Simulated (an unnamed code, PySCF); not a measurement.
C₂H₅ClSe, SMILES CC[Se]Cl.

Geometry optimised at ωB97X-D3(BJ)/def2-SVP. One conformer was computed; it need not be the lowest.

Vertical ionisation energy (IE) and electron affinity (EA) in eV. Rows of orbital energies are one-electron estimates. Where ΔSCF, EOM or ADC give a negative EA the extra electron is unbound and the value depends on the basis.

| level | IE | EA |
|---|---|---|
| −ε(HOMO), −ε(LUMO), ωB97X/def2-TZVP (PySCF) | 8.85 | -0.24 |
| −ε(HOMO), −ε(LUMO), PBE/def2-TZVP (PySCF) | 5.33 | 2.88 |
| ΔSCF, PBE0/def2-SVPD (unnamed code), final states of multiplicity 2 and 2 | (withheld) | (withheld) |
| ΔSCF, PBE/def2-SVPD (unnamed code), final states of multiplicity 2 and 2 | 8.57 | 0.35 |

### Question
Some entries are withheld; supply them. (The exact figures need the calculation; the answer reports its results.)

### Answer

- ΔSCF, PBE0/def2-SVPD (unnamed code), final states of multiplicity 2 and 2, IE: 8.76
- ΔSCF, PBE0/def2-SVPD (unnamed code), final states of multiplicity 2 and 2, EA: 0.32

### Question
What vertical singlet–triplet gap does ΔSCF give with PBE0/def2-SVPD (unnamed code) and with PBE/def2-SVPD (unnamed code)? (Estimate from the structure and the level; the computed values follow.)

### Answer
2.16 and 2.09 eV (triplet above singlet where positive).
